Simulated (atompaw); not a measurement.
**Logarithmic derivatives: N, PAW (atompaw)**

```
Element                 : N (Z = 7)
Generator               : atompaw 4.2.0.5
Type                    : PAW
Functional              : LDA (PW92)
Relativity              : scalar-relativistic
Frozen core             : [He]
Valence charge          : 5
Reference configuration : 2s2 2p3
Partial waves           : 2s (bound): rc 2.55 bohr; 2s channel at 0.15 Ry: rc 0.80 bohr; 2p (bound): rc 2.55 bohr; 2p channel at 2.3 Ry: rc 2.55 bohr
Local potential         : troulliermartins scheme with l = 2 at 0 Ry, radius 2.30 bohr
Core correction         : smooth core density matched at 1.30 bohr
Augmentation charge     : besselshape compensation charge, radius 2.10 bohr; PAW radius 2.55 bohr; waves and projectors: custom rrkj gramschmidtortho
```

The phase is arctan(r·u′/u) with u = r·R(r), unwrapped; energies in Ry, scanned from -3 to 5 Ry. A pole is an energy at which the radial function vanishes at the test radius. The pseudo phase is shifted by a multiple of π to meet the all-electron one at the reference energy, and phase errors are pseudo minus all-electron; the curves can meet again beyond the range given. Levels narrower than the energy grid can be missing from the lists of poles.

For each channel, where are the poles, and over which energies does the pseudopotential scatter like the atom?

```json
{"channel": "s", "radius (bohr)": "2.55", "reference energy (Ry)": "-1.35", "poles, all-electron": "-1.14, 4.39", "poles, pseudo": "-1.16, -1.03, 4.86", "unbroken range about the reference energy with phases within 0.05 rad": "below -1.1", "phase error 1 Ry above the reference energy (rad)": "-3.140"}
{"channel": "p", "radius (bohr)": "2.55", "reference energy (Ry)": "-0.53", "poles, all-electron": "-0.25, 4.40", "poles, pseudo": "-0.25, 4.49", "unbroken range about the reference energy with phases within 0.05 rad": "the whole range", "phase error 1 Ry above the reference energy (rad)": "+0.002"}
```

Note: ghost state, extra bound levels that the all-electron valence spectrum of the same l lacks: s at -14.4 eV. A true bound ghost makes a file unfit for plane-wave use.

Phases in the s channel:

| E (Ry) | all-electron | pseudo |
| --- | --- | --- |
| -3.00 | 1.309 | 1.306 |
| -2.52 | 1.264 | 1.260 |
| -2.04 | 1.166 | 1.159 |
| -1.56 | 0.402 | 0.380 |
| -1.08 | -1.617 | -1.685 |
| -0.60 | -1.788 | -4.927 |
| -0.12 | -1.896 | -5.037 |
| 0.36 | -2.035 | -5.176 |
| 0.84 | -2.308 | -5.441 |
| 1.32 | -3.009 | -6.089 |
| 1.80 | -3.935 | -6.997 |
| 2.28 | -4.333 | -7.423 |
| 2.76 | -4.501 | -7.605 |
| 3.24 | -4.593 | -7.702 |
| 3.72 | -4.652 | -7.763 |
| 4.20 | -4.697 | -7.807 |
| 4.68 | -4.734 | -7.842 |

The atompaw run behind this took 2.2 s (wall time) on one thread (processor not recorded).
